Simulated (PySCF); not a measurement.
C₃H₇FOSi, SMILES [Si@H](F)(O)CC=C. Atoms are numbered in the order given.

```xyz
13

C     -2.5804     0.2343     0.1569
C     -1.7781    -0.8098     0.3795
C     -0.3781    -0.7105     0.9340
Si     0.7807    -0.0964    -0.3849
O      2.3202    -0.1474     0.2215
F      0.3922     1.4517    -0.7220
H     -2.2686     1.2567     0.3978
H     -3.5769     0.1027    -0.2748
H     -2.1261    -1.8126     0.1017
H     -0.0205    -1.6781     1.3195
H     -0.3260     0.0103     1.7677
H      0.6719    -0.8302    -1.6715
H      3.0443     0.1305    -0.3484
```

Coordinates come from a ωB97X-D3(BJ)/def2-SVP optimisation. The structure was generated by enumeration; whether it is a known compound was not checked. One conformer was computed; it need not be the lowest.

The numbers are results of PySCF with PBE/def2-TZVP, not measurements.

ESP charges are fitted to the potential on shells at 1.4 to 2.0 van der Waals radii. Atomic charges (e):

| atom | meta-Löwdin | IAO | ESP fit |
|---|---|---|---|
| C1 | -0.28 | (withheld) | -0.51 |
| C2 | -0.10 | -0.13 | -0.06 |
| C3 | -0.49 | -0.60 | -0.36 |
| Si4 | 1.21 | (withheld) | 0.73 |
| O5 | -0.73 | (withheld) | -0.68 |
| F6 | -0.49 | -0.53 | -0.29 |
| H7 | 0.12 | (withheld) | 0.22 |
| H8 | 0.13 | (withheld) | 0.19 |
| H9 | 0.12 | 0.15 | 0.14 |
| H10 | 0.14 | 0.17 | 0.14 |
| H11 | 0.15 | 0.17 | 0.18 |
| H12 | -0.13 | -0.17 | -0.13 |
| H13 | 0.35 | (withheld) | 0.43 |

Fill in the missing entries. (The exact figures need the calculation; the answer reports its results.)


- C1, IAO: -0.33
- Si4, IAO: 1.37
- O5, IAO: -0.77
- H7, IAO: 0.15
- H8, IAO: 0.15
- H13, IAO: 0.37

Give the Mayer and Wiberg (Löwdin basis) orders of the bonds. (The exact figures need the calculation; the answer reports its results.)


```
bond     Mayer  Wiberg
-------  -----  ------
C1–C2     1.96    2.17
C2–C3     1.00    1.26
C3–Si4    0.98    1.09
Si4–O5    1.25    1.71
Si4–F6    1.12    1.69
C1–H7     0.95    0.88
C1–H8     0.95    0.89
C2–H9     0.94    0.83
C3–H10    0.93    0.83
C3–H11    0.92    0.82
Si4–H12   0.92    0.90
O5–H13    0.88    1.02
```
